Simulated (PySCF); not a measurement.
A GIAO shielding run with PySCF (density fitting, non-relativistic, gas phase) on `[CH3][AlH-]([CH3])[AsH3+]`, C₂H₁₀AlAs:

```
$ OMP_NUM_THREADS=1 python probes_run.py task.json out

{"job": {"kind": "nmr", "xc": "LC-wPBE", "basis": "pcSseg-1", "pop": false}, "charge": 0, "multiplicity": 1}
C     -1.508932    -1.385313    -0.145149
Al    -0.503581     0.229319    -0.679647
C     -0.623905     1.870683     0.416620
As     1.948583    -0.513856     0.064836
H     -1.154363    -2.300884    -0.647377
H     -2.572771    -1.270779    -0.419533
H     -1.483783    -1.565341     0.942934
H     -0.085043     0.386021    -2.225218
H     -1.556369     2.412958     0.178334
H      0.201319     2.578120     0.228862
H     -0.650318     1.661595     1.499447
H      2.597024    -1.739480    -0.538366
H      2.291249    -0.817873     1.507352
H      3.093873     0.439728    -0.190490
```

Hardware: 1 thread of an Arm Neoverse V2, shared host.

Task: How large is the calculation?

Result: 68 electrons, 149 basis functions and 871 auxiliary functions.

Task: How long does it take, and how much memory does it need?

Result: 22 s of wall time, with 11 SCF cycles and 6 response iterations; peak memory 0.83 GiB. Times on a shared host scatter by some tens of per cent.

Task: And these other runs on the same molecule and hardware: GIAO shielding at B97-2/pcSseg-1; GIAO shielding at BHandHLYP/pcSseg-1; GIAO shielding at CAM-B3LYP/pcSseg-1; GIAO shielding at PBE0/6-31G; GIAO shielding at PBE0/STO-3G; GIAO shielding at PBE0/pcSseg-1?

Result: B97-2/pcSseg-1: 149 functions, 13 s; BHandHLYP/pcSseg-1: 149 functions, 12 s; CAM-B3LYP/pcSseg-1: 149 functions, 18 s; PBE0/6-31G: 78 functions, 6.8 s; PBE0/STO-3G: 47 functions, 3.7 s; PBE0/pcSseg-1: 149 functions, 13 s.
